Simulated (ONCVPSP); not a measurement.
# Building the ONCV potential for Li (Z = 3) (LDA (Perdew-Zunger), scalar-relativistic).

ONCVPSP 4.0.1 was run on this input:

```
# ATOM AND REFERENCE CONFIGURATION
# atsym  z   nc   nv     iexc    psfile
  Li 3.00    0    2        3      upf
#
#   n    l    f
    1    0    2.00
    2    0    1.00
#
# PSEUDOPOTENTIAL AND OPTIMIZATION
# lmax
    1
#
#   l,   rc,      ep,       ncon, nbas, qcut
    0    1.00    0.00    5    9   13.60
    1    1.10    0.43    3    6    6.50
#
# LOCAL POTENTIAL
# lloc, lpopt,  rc(5),   dvloc0
    4    5    0.85    4.00
#
# VANDERBILT-KLEINMAN-BYLANDER PROJECTORs
# l, nproj, debl
    0    2    2.90
    1    3    2.40
#
# MODEL CORE CHARGE
# icmod, fcfact, rcfact
    0    0.00    0.00
#
# LOG DERIVATIVE ANALYSIS
# epsh1, epsh2, depsh
   -3.00    5.00    0.02
#
# OUTPUT GRID
# rlmax, drl
    6.00    0.01
#
# TEST CONFIGURATIONS
# ncnf
    4
# nvcnf
#   n    l    f
    2
    1    0    2.00
    2    0    0.00
#
    2
    1    0    2.00
    2    0    0.50
#
    3
    1    0    2.00
    2    0    0.00
    2    1    1.00
#
    2
    1    0    1.00
    2    0    1.00
#
```

Command:

```bash
oncvpsp.x < Li.dat > Li.out
```

The program printed (shortened: citation, most of the input echo, consistency checks and plot data are left out):

```
ONCVPSP  (Optimized Norm-Conservinng Vanderbilt PSeudopotential)
scalar-relativistic version 4.0.1

#   n    l    f        energy (Ha)
    1    0    2.00    -1.8779444E+00
    2    0    1.00    -1.0572056E-01

Reference configufation results
  iterations    22
  all-electron total energy (Ha)   -7.33487980D+00

Begin loop to  construct optimized pseudo wave functions
and semi-local pseudopoentials for all angular momenta

Calculating optimized projector #   1

 for l=   0

    Fraction of norm inside rc  0.876731
    Optimizing pswf for qcut=  13.62 a_B^-1,  ecut=  92.71 Ha
    Residual kinetic energy error=  9.57D-07 Ha

    Energy error per electron        Cutoff
         Ha          eV             Ha
         0.01000     0.27211       45.84
         0.00100     0.02721       61.08
         0.00010     0.00272       73.37
         0.00001     0.00027       83.09

Calculating optimized projector #   2

 for l=   0

    Fraction of norm inside rc  0.015727
    Optimizing pswf for qcut=  13.62 a_B^-1,  ecut=  92.71 Ha
    Residual kinetic energy error=  9.95D-08 Ha

    Energy error per electron        Cutoff
         Ha          eV             Ha
         0.01000     0.27211       20.54
         0.00100     0.02721       40.32
         0.00010     0.00272       57.58
         0.00001     0.00027       71.88

   Wellstate for l =  1  n =  3
     eigenvalue =   0.4300
     asymptotic potential =   0.9300
     half-point radius =  6.3690

   Wellstate for l =  1  n =  4
     eigenvalue =   2.8300
     asymptotic potential =   3.3300
     half-point radius =  3.1954

   Wellstate for l =  1  n =  4
     eigenvalue =   5.2300
     asymptotic potential =   5.7300
     half-point radius =  2.3048

Calculating optimized projector #   1

 for l=   1

    Fraction of norm inside rc  0.049667
    Optimizing pswf for qcut=   6.49 a_B^-1,  ecut=  21.06 Ha
    Residual kinetic energy error=  5.82D-05 Ha

    Energy error per electron        Cutoff
         Ha          eV             Ha
         0.01000     0.27211        4.71
         0.00100     0.02721       11.51
         0.00010     0.00272       19.14
         0.00001     0.00027       67.71

Calculating optimized projector #   2

 for l=   1

    Fraction of norm inside rc  0.106728
    Optimizing pswf for qcut=   6.49 a_B^-1,  ecut=  21.06 Ha
    Residual kinetic energy error=  7.00D-04 Ha

    Energy error per electron        Cutoff
         Ha          eV             Ha
         0.01000     0.27211       11.68
         0.00100     0.02721       19.85
         0.00010     0.00272       27.92
         0.00001     0.00027       73.06

Calculating optimized projector #   3

 for l=   1

    Fraction of norm inside rc  0.103163
    Optimizing pswf for qcut=   6.49 a_B^-1,  ecut=  21.06 Ha
    Residual kinetic energy error=  3.65D-03 Ha

    Energy error per electron        Cutoff
         Ha          eV             Ha
         0.01000     0.27211       15.87
         0.00100     0.02721       26.62
         0.00010     0.00272       40.15
         0.00001     0.00027       93.29

Construct Vanderbilt / Kleinmman-Bylander projectors

B matrix Hermiticity error, ll=   0
   1   2    3.4688E-05

  Orthonormal projector coefficients -1.1271E+01 -3.3191E+00

B matrix Hermiticity error, ll=   1
   1   2    2.7080E-05
   1   3    6.7564E-05
   2   3   -7.3142E-05

  Orthonormal projector coefficients -2.5524E+01 -3.7797E+00 -8.2728E-01

Pseudoatom total energy   -7.259742

Diagnostic tests using Vanderbilt-Kleinman-Bylander pseudopotentials
  1 or more projectors used as specified by nproj input data

   l    rcore       rmatch      e in        delta e   norm test  slope test

   0   1.0028271   1.0332751  -1.8779444  -0.0000015   1.0000579   1.0000582
   0   1.0028271   1.0332751  -0.1057206   0.0000009   1.0000239   1.0000223

   1   1.1035545   1.1370608   0.4300000  -0.0000834   1.0000513   1.0000513
   1   1.1035545   1.1370608   2.8300000  -0.0000404   1.0001016   1.0001016
   1   1.1035545   1.1370608   5.2300000  -0.0000104   1.0001987   1.0001987

 Testing for bound ghosts
   n   l    E NL Schr. Eq   E Basis Diag.   E Cutoff

   1   0       -1.877946       -1.877201    346.83
   2   0       -0.105720        0.501975    346.83

   2   1       -0.041462        0.351375    180.52

 Testing for highly-localized positive-energy ghosts
       l    <radius>/rc     E Basis Diag.   E Cutoff

Test configuration 0

   n   l     f        eae           eps        diff
   1   0  2.0000   -1.87794440   -1.87794593   -1.53D-06
   2   0  1.0000   -0.10572056   -0.10571965    9.13D-07

    Total energies and differences
      AE_ref= -7.33487980D+00  AE_tst= -7.33487980D+00  dif=  0.00D+00
      PS_ref= -7.25974197D+00  PS_tst= -7.25974197D+00  dif=  0.00D+00
      PSP excitation error=  0.00D+00

Test configuration 1

   n   l     f        eae           eps        diff
   1   0  2.0000   -2.18982565   -2.18940457    4.21D-04

    Total energies and differences
      AE_ref= -7.33487980D+00  AE_tst= -7.14233635D+00  dif=  1.93D-01
      PS_ref= -7.25974197D+00  PS_tst= -7.06720442D+00  dif=  1.93D-01
      PSP excitation error=  5.90D-06

Test configuration 2

   n   l     f        eae           eps        diff
   1   0  2.0000   -2.02064936   -2.02048991    1.59D-04
   2   0  0.5000   -0.19556254   -0.19555717    5.36D-06

    Total energies and differences
      AE_ref= -7.33487980D+00  AE_tst= -7.25974589D+00  dif=  7.51D-02
      PS_ref= -7.25974197D+00  PS_tst= -7.18460912D+00  dif=  7.51D-02
      PSP excitation error=  1.06D-06

Test configuration 3

   n   l     f        eae           eps        diff
   1   0  2.0000   -1.93094049   -1.93040838    5.32D-04
   2   1  1.0000   -0.05816613   -0.05816633   -2.00D-07

    Total energies and differences
      AE_ref= -7.33487980D+00  AE_tst= -7.27042984D+00  dif=  6.44D-02
      PS_ref= -7.25974197D+00  PS_tst= -7.19530097D+00  dif=  6.44D-02
      PSP excitation error=  8.96D-06

Test configuration 4

   n   l     f        eae           eps        diff
   1   0  1.0000   -3.11070443   -3.08036098    3.03D-02
   2   0  1.0000   -0.45216550   -0.45082823    1.34D-03

    Total energies and differences
      AE_ref= -7.33487980D+00  AE_tst= -4.85880006D+00  dif=  2.48D+00
      PS_ref= -7.25974197D+00  PS_tst= -4.79659241D+00  dif=  2.46D+00
      PSP excitation error=  1.29D-02
```

The run took about 2.7 s on one core of a shared server CPU.
